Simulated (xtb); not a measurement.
xtb input:

```bash
xtb mol.xyz --gfn 1 --opt tight --chrg 0 --uhf 0
```
mol.xyz:
```
3

S     -0.00000000    -0.00000000    -1.55270754
C      0.00000000     0.00000000     0.00000000
S      0.00000000     0.00000000     1.55270754
```

Problem. Which total energy does the run end on?

Solution. -9.46146 Eh (GFN1-xTB).
